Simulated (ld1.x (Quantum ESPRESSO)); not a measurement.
## Logarithmic derivatives: Ni, ultrasoft

Ni (Z = 28), ultrasoft, made with ld1.x (Quantum ESPRESSO) 7.5 (PBEsol, scalar-relativistic). Core [Ar], reference 3d8 4s2 4p0. Waves: 4s (bound): rcut 1.50, rcutus 1.95 bohr; 4s channel at 0.05 Ry: rcut 1.50, rcutus 1.95 bohr; 4p (bound, empty): rcut 2.80, rcutus 3.20 bohr; 4p channel at 3.2 Ry: rcut 2.80, rcutus 3.20 bohr; 3d (bound): rcut 0.70, rcutus 0.90 bohr; 3d channel at 1.6 Ry: rcut 0.70, rcutus 0.90 bohr. Local part: all-electron potential smoothed inside 0.70 bohr (lloc = -1). Core correction: Bessel-smoothed model core inside 0.80 bohr. Augmentation charge: built from norm-conserving waves at rcut, not smoothed further.

The phase is arctan(r·u′/u) with u = r·R(r), unwrapped; energies in Ry, scanned from -3 to 5 Ry. A pole is an energy at which the radial function vanishes at the test radius. The pseudo phase is shifted by a multiple of π to meet the all-electron one at the reference energy, and phase errors are pseudo minus all-electron; the curves can meet again beyond the range given. Levels narrower than the energy grid can be missing from the lists of poles.

```
channel  radius (bohr)  reference energy (Ry)  poles, all-electron  poles, pseudo  unbroken range about the reference energy with phases within 0.05 rad  phase error 1 Ry above the reference energy (rad)
      s           3.49                  -0.42           0.04, 3.92     0.04, 3.84                                                        the whole range                                             -0.000
      p           3.49                  -0.09           0.74, 4.71           1.09                                                              below 0.4                                             +0.083
      d           3.49                  -0.65          -0.64, 2.01    -0.64, 2.01                                                        the whole range                                             +0.000
```

Note: ghost state, extra bound levels that the all-electron valence spectrum of the same l lacks: s at -1018.0 eV (p not tested). A true bound ghost makes a file unfit for plane-wave use. Its overlap operator is not positive definite in a basis up to 400 Ry (lowest eigenvalue p -0.20), so the file is unfit for use: the generalised eigenproblem breaks down once the basis is large enough, and its test numbers describe a broken file.

Phases in the s channel:

```
E (Ry)  all-electron  pseudo
 -3.00         1.390   1.390
 -2.76         1.380   1.380
 -2.52         1.369   1.369
 -2.28         1.355   1.355
 -2.04         1.337   1.337
 -1.80         1.315   1.315
 -1.56         1.283   1.283
 -1.32         1.235   1.235
 -1.08         1.151   1.151
 -0.84         0.958   0.958
 -0.60         0.196   0.196
 -0.36        -1.131  -1.131
 -0.12        -1.475  -1.475
  0.12        -1.606  -1.606
  0.36        -1.687  -1.687
  0.60        -1.757  -1.757
  0.84        -1.835  -1.835
  1.08        -1.946  -1.946
  1.32        -2.145  -2.146
  1.56        -2.607  -2.613
  1.80        -3.525  -3.535
  2.04        -4.126  -4.132
  2.28        -4.368  -4.372
  2.52        -4.488  -4.491
  2.76        -4.559  -4.562
  3.00        -4.607  -4.611
  3.24        -4.643  -4.647
  3.48        -4.671  -4.676
  3.72        -4.695  -4.700
  3.96        -4.716  -4.723
  4.20        -4.736  -4.745
  4.44        -4.755  -4.769
  4.68        -4.775  -4.795
  4.92        -4.797  -4.829
```

Time and hardware: the run behind this took 2.6 s of wall time on one thread (processor not recorded).
